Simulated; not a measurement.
The krypton ion Kr4+, configuration [Ar] 3d10 4s2 4p2 (the NIST ground configuration). Calculated with a radial shooting solver on a logarithmic mesh with Libxc functionals: scalar-relativistic Kohn-Sham, r2SCAN, spin-polarised, spherical densities, finite nucleus; open shells are filled with parallel spins first; meta-GGA in the generalised Kohn-Sham scheme; Fermi nuclear charge, rms radius 4.1884 fm.

Normalised radial functions P(r) = r R(r), r in bohr:

| r | 3p down | 4p up |
|---|---|---|
| 0.005839 | 0.0184 | 0.0065 |
| 0.006637 | 0.0232 | 0.0082 |
| 0.007604 | 0.0297 | 0.0105 |
| 0.008642 | 0.0373 | 0.0132 |
| 0.009822 | 0.0468 | 0.0166 |
| 0.01125 | 0.0593 | 0.0210 |
| 0.01279 | 0.0740 | 0.0262 |
| 0.01454 | 0.0920 | 0.0326 |
| 0.01652 | 0.1139 | 0.0403 |
| 0.01893 | 0.1422 | 0.0503 |
| 0.02151 | 0.1743 | 0.0617 |
| 0.02445 | 0.2123 | 0.0751 |
| 0.02801 | 0.2598 | 0.0919 |
| 0.03184 | 0.3115 | 0.1101 |
| 0.03618 | 0.3700 | 0.1307 |
| 0.04113 | 0.4345 | 0.1534 |
| 0.04712 | 0.5084 | 0.1793 |
| 0.05355 | 0.5804 | 0.2044 |
| 0.06086 | 0.6511 | 0.2289 |
| 0.06973 | 0.7192 | 0.2521 |
| 0.07925 | 0.7695 | 0.2687 |
| 0.09007 | 0.7984 | 0.2772 |
| 0.1024 | 0.7967 | 0.2744 |
| 0.1173 | 0.7509 | 0.2551 |
| 0.1333 | 0.6575 | 0.2185 |
| 0.1515 | 0.5094 | 0.1620 |
| 0.1736 | 0.2912 | 0.0801 |
| 0.1973 | 0.0339 | -0.0146 |
| 0.2242 | -0.2614 | -0.1210 |
| 0.2548 | -0.5747 | -0.2299 |
| 0.292 | -0.8974 | -0.3349 |
| 0.3318 | -1.1611 | -0.4094 |
| 0.3771 | -1.3573 | -0.4464 |
| 0.4321 | -1.4685 | -0.4322 |
| 0.4911 | -1.4725 | -0.3624 |
| 0.5582 | -1.3844 | -0.2387 |
| 0.6344 | -1.2223 | -0.0695 |
| 0.7268 | -0.9984 | 0.1441 |
| 0.826 | -0.7705 | 0.3574 |
| 0.9388 | -0.5537 | 0.5612 |
| 1.076 | -0.3583 | 0.7418 |
| 1.222 | -0.2185 | 0.8561 |
| 1.389 | -0.1215 | 0.9029 |
| 1.579 | -0.0614 | 0.8794 |
| 1.809 | -0.0266 | 0.7842 |
| 2.056 | -0.0107 | 0.6473 |
| 2.337 | -0.0038 | 0.4897 |
| 2.677 | -0.0010 | 0.3283 |
| 3.043 | -0.0003 | 0.2026 |
| 3.459 | -0.0001 | 0.1118 |
| 3.931 | 0.0000 | 0.0545 |
| 4.504 | 0.0000 | 0.0218 |
| 5.119 | 0.0000 | 0.0078 |

3p down: eigenvalue -256.09 eV, 1 radial node at r = 0.200 bohr, <r> = 0.539 bohr, 90 % of the charge inside 0.820 bohr. 4p up: eigenvalue -58.136 eV, 2 radial nodes at r = 0.194, 0.664 bohr, <r> = 1.59 bohr, 90 % of the charge inside 2.32 bohr.

The calculation behind this took 0.22 s of wall time on one thread (processor not recorded).
